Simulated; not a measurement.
Q: Isoelectronic series with 18 electrons, all held in the configuration [Ar], which need not be the ground one along the series. All-electron calculation, scalar-relativistic Kohn-Sham, PBE, spin-polarised, spherical densities, point nucleus. Program: a radial shooting solver on a logarithmic mesh with Libxc functionals. Total energies (hartree) and orbital eigenvalues (eV):

| ion | E (hartree) | 3p | 3s |
|---|---|---|---|
| Ar | -529.22987 | -10.2699 | -24.2869 |
| Fe8+ | -1251.91446 | -220.4406 | -256.1700 |
| Se16+ | -2300.81061 | -632.3362 | -693.6431 |
| Mo24+ | -3685.58776 | -1244.130 | -1338.259 |
| Ce40+ | -7522.7532 | -3081.704 | -3286.117 |
| Dy48+ | -10017.7137 | -4318.641 | -4618.396 |
| W56+ | -12936.5745 | -5777.467 | -6217.808 |
| Pb64+ | -16321.2467 | -7467.381 | -8115.167 |
| Th72+ | -20228.7114 | -9399.213 | -10353.35 |
| Cf80+ | -24739.5656 | -11585.59 | -12994.29 |
| Sg88+ | -29974.8852 | -14041.06 | -16132.66 |
| Fl96+ | -36134.3484 | -16782.15 | -19926.63 |

Estimate the row of Sn32+.

A: E (hartree) -5420.08960; 3p -2058.962; 3s -2198.329.

Timing: 13 timed runs behind this needed 0.1 to 0.13 s of wall time each (median 0.11 s), on one thread (processor not recorded).
